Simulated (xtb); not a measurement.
Here is a job for xtb.
```
$ xtb mol.xyz --gfn 2 --uhf 1 --opt --json

# file mol.xyz
7

C      1.32264441    -0.15106332    -0.23709930
N      0.10002071    -0.31248688    -0.30344889
C     -1.08267884     0.26477483     0.24954231
H      1.97436900     0.55495605     0.24914407
H     -1.70382137     0.56288643    -0.52730718
H     -1.62091380    -0.48050320     0.82819320
H     -0.87321643     1.10552379     0.92240329
```

### Question
Estimate the total energy at the end of the optimisation that GFN2-xTB in xtb returns for this input.

### Answer
-9.1201 Eh

### Question
Estimate the dipole moment that GFN2-xTB returns for this input.

### Answer
1.93 D
